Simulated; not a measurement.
Ar3+, 15 electrons, occupied as [Ne] 3s2 3p3. Method: scalar-relativistic Kohn-Sham, RPBE, spin-polarised, spherical densities, finite nucleus; open shells are filled with parallel spins first; Fermi nuclear charge, rms radius 3.4274 fm; computed with a radial shooting solver on a logarithmic mesh with Libxc functionals.

Local quantities along the radius. ELF = 1/(1 + alpha^2) is the electron localisation function; alpha = (tau - tau_W)/tau_unif compares the Pauli kinetic energy density with that of the uniform gas (summed over spins); s = |grad rho|/(2 (3 pi^2)^(1/3) rho^(4/3)) is the reduced gradient. tau is taken from the large components.

r (bohr)	ELF	alpha	s
0.006531	1.000	0.01321	0.4254
0.008303	1.000	0.01433	0.4286
0.01064	1.000	0.01601	0.4357
0.01353	1.000	0.01841	0.4470
0.0172	1.000	0.02204	0.4635
0.02204	0.999	0.02802	0.4876
0.02801	0.999	0.03774	0.5197
0.03561	0.997	0.05513	0.5633
0.04563	0.992	0.09065	0.6242
0.05801	0.973	0.1655	0.7009
0.07375	0.896	0.3412	0.7888
0.0945	0.625	0.7743	0.8487
0.1201	0.309	1.494	0.7638
0.1527	0.247	1.746	0.4929
0.1957	0.452	1.102	0.3002
0.2488	0.730	0.6082	0.3274
0.3163	0.848	0.4230	0.4646
0.4053	0.847	0.4252	0.6848
0.5152	0.633	0.7609	0.9792
0.655	0.168	2.227	1.076
0.8327	0.185	2.100	0.4754
1.067	0.740	0.5922	0.3815
1.356	0.900	0.3332	0.6946
1.724	0.868	0.3906	1.224
2.21	0.660	0.7178	2.289
2.809	0.223	1.865	4.714
3.571	0.018	7.417	12.19
4.576	0.000	54.89	42.85

On this mesh the ELF has minima near r = 0.14, 0.74 bohr, which separate the shells, and maxima near 0.36 (0.86), 1.4 (0.90).

Cost: the run behind this took 0.11 s (wall time) on one thread (processor not recorded).
